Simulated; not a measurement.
Computed with an electronic-structure code on PBE0-D4/def2-TZVP structures; ΔE is electronic, products minus reactants. CBS: MP2 limit from def2 TZ/QZ plus the TZ coupled-cluster correction, frozen cores. Double bonds are as drawn, so ΔE can hold a change between cis and trans. DFT in def2-TZVPP. def2 core potentials past Kr. For Sb, Te outer-core shells are correlated without core-valence functions, which leaves a few kJ/mol of doubt a bond. Each species was taken in one conformer, which may not be the lowest.

Consider the formal exchange of groups at a Te–C bond: `C/C=N\C[TeH]` + stibine → `[SbH2][TeH]` + `C/C=N/C`.

Task: Is it downhill or uphill in electronic energy at CCSD(T)/CBS, and by how much? (Estimate.)

Result: Computed: Downhill: ΔE = -123.0 kJ/mol.

Task: What do these levels give: r2SCAN-D4, PBE0-D4, ωB97X-V, ωB97M-V, B2PLYP, MP2/def2-TZVPP? (Best estimate.)

Result: Computed: r2SCAN-D4 -124.2, PBE0-D4 -126.7, ωB97X-V -122.6, ωB97M-V -122.6, B2PLYP -127.3, MP2/def2-TZVPP -116.6 kJ/mol.

Largest T1 diagnostic among the species: 0.014.

The D4 term adds +8.8 kJ/mol with B3LYP and +4.8 kJ/mol with PBE0; it sums over pairs of atoms, weighted by their polarisabilities, and B3LYP, whose exchange is more repulsive, gets the larger term. In def2-TZVPP, CCSD(T) changes the Hartree–Fock value by +33.0 kJ/mol (the triples alone add +4.5 kJ/mol) and MP2 changes it by +29.7 kJ/mol. From PBE to PBE0 (25 % exact exchange), in def2-TZVPP and without D4, ΔE moves by −4.7 kJ/mol.

B3LYP here is the variant with VWN-RPA as its local correlation; programs differ in this.

Wall times of runs on species here (4 to 12 atoms): PBE0-D4/def2-TZVPP single point (4 runs), 0.35 to 21 s each; wB97X-V/def2-TZVPP single point (4 runs), 1.1 to 32 s each; PBE0-D4/def2-TZVP relaxation (4 runs), 1.9 s to 2.8 min each; CCSD(T)/def2-TZVPP single point (4 runs), 5.5 s to 15 min each. They ran on 2 to 4 threads of various AMD EPYC and Arm Neoverse processors (where recorded). Some hosts were shared, so the times are rough. The program was a development build.
